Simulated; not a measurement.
`C#[C][Zr]([F])([F])[Cl]` + HCl → `C#[C][Zr]([F])([Cl])[Cl]` + H–F at 298.15 K and 1 bar (ligand exchange at a Zr–F bond).

Program: an electronic-structure code. Geometries: PBE0-D4/def2-TZVP. ΔE: electronic, gas phase. CBS: MP2 limit from def2 TZ/QZ plus the TZ coupled-cluster correction, frozen cores. This one scheme is used for every species. Elements past krypton have def2 core potentials. For Zr outer-core shells are correlated without core-valence functions, which leaves a few kJ/mol of doubt a bond.

| species | CCSD(T)/CBS energy (Eh) | H − E (kJ/mol) | S (J/(mol·K)) |
| --- | --- | --- | --- |
| `C#[C][Zr]([F])([F])[Cl]` | -783.24684 | 86.1 | 391.9 |
| HCl | -460.38127 | 26.6 | 186.8 |
| `C#[C][Zr]([F])([Cl])[Cl]` | -1143.22758 | 84.9 | 403.9 |
| H–F | -100.39570 | 33.5 | 173.6 |

H − E and S are ideal-gas, rigid-rotor, harmonic terms from PBE0-D4/def2-TZVP. 1 Eh = 2625.50 kJ/mol, R = 8.31446 J/(mol·K).

**Question.** By hand: ΔE, ΔH, ΔS and ΔG.

**Answer.** ΔE = (-1143.22758) + (-100.39570) − (-783.24684) − (-460.38127) = 0.00483 Eh = 12.7 kJ/mol. Δ(H − E) = 84.9 + 33.5 − 86.1 − 26.6 = 5.7, so ΔH = 18.4 kJ/mol. ΔS = 403.9 + 173.6 − 391.9 − 186.8 = -1.2 J/(mol·K). ΔG = 18.4 − 298.15 × (-1.2)/1000 = 18.8 kJ/mol.

**Question.** By hand: the equilibrium constant, and the temperature at which ΔG would vanish if ΔH and ΔS stayed fixed.

**Answer.** log₁₀ K = −ΔG/(RT ln 10) = -3.3. ΔH and −TΔS have one sign here, so there is no such temperature. One of them is within its doubt of zero, so this could turn.

The number of gas molecules stays the same, so ΔS is small and ΔH decides. A doubt of 5 kJ/mol in ΔE shifts log₁₀ K by 0.9 here. These are equilibria of isolated gas molecules and say nothing of rates. Largest T1 diagnostic: 0.017 (customary marks: 0.02 for closed shells, 0.045 for open ones).

Wall times of runs on species here (2 to 7 atoms): PBE0-D4/def2-TZVP relaxation (4 runs), 0.65 to 38 s each; PBE0-D4/def2-TZVP vibrational analysis (4 runs), 1.2 s to 2.3 min each. They ran on 2 to 4 threads of Arm Neoverse V1 or Intel Xeon at 2.8 GHz (where recorded). Some hosts were shared, and the program was a development build.
